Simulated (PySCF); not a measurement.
Numbering as in the mapped SMILES `[N:1]#[C:2][Si@@H:3]1[CH2:4][C@@H:5]([F:6])[O:7][CH2:8][C@H:9]1[F:10]` (H(Xn): hydrogen on atom n). Ha(C4), Ha(C8) are cis to C2 on the ring; Hb(C4), Hb(C8) are trans to C2 on the ring.

Geometry: PBE0-D3(BJ)/def2-SVP; GIAO shifts from PySCF, gas phase, non-relativistic, averaged over equivalent atoms.

At PBE0/pcSseg-1 (212 basis functions, 34 s wall time on 1 thread of an Intel Xeon 6975P-C, shared host):
| atoms | δ (ppm) |
| --- | --- |
| N1 | 376.1 |
| C2 | 125.1 |
| C5 | 107.3 |
| C9 | 79.9 |
| C8 | 60.7 |
| C4 | 18.8 |
| Si3 | -50.4 |
| F6 | -144.7 |
| F10 | -257.8 |
| O7 | 87.5 |
| H(C5) | 5.77 |
| H(C9) | 4.60 |
| H(Si3) | 4.55 |
| Hb(C8) | 4.08 |
| Ha(C8) | 4.08 |
| Hb(C4) | 1.48 |
| Ha(C4) | 1.02 |

Referencing at the same level of theory: 15N (σ = 265.67 ppm) vs NH3; 13C (σ = 184.41 ppm) and 29Si (σ = 351.99 ppm) and 1H (σ = 31.27 ppm) vs TMS; 19F (σ = 177.25 ppm) against CFCl3; H2O for 17O (σ = 334.56 ppm).

**Question.** Estimate the result of repeating the calculation with KT2/pcSseg-1.

**Answer.** 
| atoms | δ at KT2/pcSseg-1 | change |
| --- | --- | --- |
| N1 | 349.8 | -26.3 |
| C2 | 110.2 | -14.9 |
| C5 | 108.4 | +1.1 |
| C9 | 81.3 | +1.4 |
| C8 | 61.9 | +1.2 |
| C4 | 20.7 | +1.9 |
| Si3 | -56.1 | -5.7 |
| F6 | -162.8 | -18.1 |
| F10 | -274.9 | -17.1 |
| O7 | 101.1 | +13.6 |
| H(C5) | 5.93 | +0.16 |
| H(C9) | 4.71 | +0.11 |
| H(Si3) | 4.59 | +0.04 |
| Hb(C8) | 4.23 | +0.15 |
| Ha(C8) | 4.07 | -0.01 |
| Hb(C4) | 1.60 | +0.12 |
| Ha(C4) | 1.15 | +0.13 |

References, each an isolated molecule treated in the same way: NH3 for 15N (σref 264.30); 13C (σref 183.22), 29Si (σref 361.05), 1H (σref 31.18) against TMS; CFCl3 for 19F (σref 138.57); 17O (σref 330.66) vs H2O.

The largest change is at N1 (nitrile nitrogen). Cost: 212 basis functions, 36 s wall time on 1 thread of an Intel Xeon 6975P-C, shared host. The order of the carbon signals is the same at both levels.

Unscaled 19F shifts against computed CFCl3 carry errors that often reach 10 to 50 ppm. Experimental scales use liquid or dissolved standards, which lie at an offset from isolated NH3 (liquid NH3: subtract about 20 ppm) and H2O (liquid H2O: subtract about 36 ppm). Unscaled 15N shifts of sp2 nitrogen come out 20 to 40 ppm too high even then.
